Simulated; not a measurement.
(1) Predict a relaxed structure of Cu(acnac)(C3H6) (C₈H₁₄CuNO), charge 0, singlet, at PBE-D4/def2-SVP.

## Answers

(1) 
```
atom   x (Å)   y (Å)   z (Å)
 Cu1  -0.278  -0.953   0.503
  O2   1.528  -0.321   0.849
  C3   2.057   0.634   0.171
  C4   3.466   1.030   0.583
  C5   1.456   1.338  -0.894
  C6   0.154   1.128  -1.424
  C7  -0.261   1.995  -2.597
  N8  -0.695   0.218  -0.959
  H9   4.158   1.016  -0.283
 H10   3.480   2.060   0.996
 H11   3.833   0.331   1.357
 H12   2.057   2.129  -1.366
 H13  -0.083   3.067  -2.381
 H14  -1.332   1.862  -2.847
 H15   0.339   1.743  -3.497
 H16  -1.581   0.210  -1.473
 C17  -0.712  -2.405   1.815
 C18  -1.814  -2.161   0.976
 C19  -3.029  -1.369   1.394
 H20  -0.678  -1.989   2.837
 H21  -0.024  -3.243   1.614
 H22  -1.957  -2.828   0.104
 H23  -3.428  -0.750   0.565
 H24  -3.850  -2.049   1.712
 H25  -2.806  -0.694   2.245
```
The metal has 4 neighbours: O 1.95 Å, N 1.92 Å, C 2.00 Å, C 2.01 Å. This is one stationary point.

The relaxation made no stability test and no search for a lower SCF solution.

The PBE-D4/def2-SVP relaxation behind this (25 atoms in its input) took 22 s on 4 threads of Arm Neoverse V2. Command: `dft run in.yaml --threads 4 --pin off --events-out ev --progress --plain --max-ram 6963MiB`. The host was shared with other jobs. The program was a development build.
